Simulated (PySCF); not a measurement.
LrSBr, singlet: structure and spectrum

Level of theory: PBE0/[Lr Stuttgart RSC 1997 with ECP60, S def2-TZVP, Br def2-TZVP], scalar-relativistic core potentials, density fitting, no spin–orbit coupling, PySCF.

The structure is a minimum.

```json
{"Point group": "Cs", "Bond lengths": "Lr–Br 2.578 Å, Lr–S 2.286 Å", "Bond angles": "Br–Lr–S 112.9°", "Highest occupied level": "-6.48 eV", "Principal polarisabilities": "64.5, 79.1, 121.4 bohr³", "Rotational constants": "0.1584, 0.03435, 0.02822 cm⁻¹", "Rotational symmetry number": "1", "Heat capacity Cp at 298.15 K": "54.8 J/(mol K)", "Zero-point energy": "4.5 kJ/mol", "Principal quadrupole moments (Buckingham, traceless) about the centre of mass": "-20.17, 9.71, 10.46 D Å", "Entropy at 298.15 K and 1 bar": "330.6 J/(mol K)", "Enthalpy at 298.15 K above 0 K": "14.03 kJ/mol", "Dipole moment": "7.14 D", "Lowest empty level": "-3.33 eV"}
```

Harmonic modes (masses in u: Lr 262.110, S 31.972, Br 78.918):
| symmetry | ω (cm⁻¹) | IR (km/mol) | μ (u) |
| --- | --- | --- | --- |
| a' | 83 | 6.0 | 42.79 |
| a' | 218 | 27.9 | 94.16 |
| a' | 449 | 47.1 | 35.42 |

Charges (e):
```tsv
atom	Mulliken	Löwdin	polar tensor	Mayer order to Lr1
Lr1	0.99	-0.03	1.35	–
S2	-0.55	-0.07	-0.76	2.22
Br3	-0.45	0.11	-0.59	0.98
```

Mulliken populations on Lr1 (electrons outside its core potential): s 4.55, p 12.24, d 11.20, f 14.02.

Outer orbital energies (eV). occupied: -14.62, -14.56, -9.43, -8.47, -8.44, -7.23, -6.65, -6.48; empty: -3.33, -1.45, -1.43, -0.85.

Formally Lr is in oxidation state +3, d0. The polar-tensor charge on Lr, 1.35, is far below the formal one.

Stability towards spin polarisation was not tested. Only a few start shapes were tried, so a lower isomer may exist. No spin–orbit coupling is included, which matters more the heavier the element.

The final relaxation and frequency run took of the order of 22 core-minutes on a shared host.
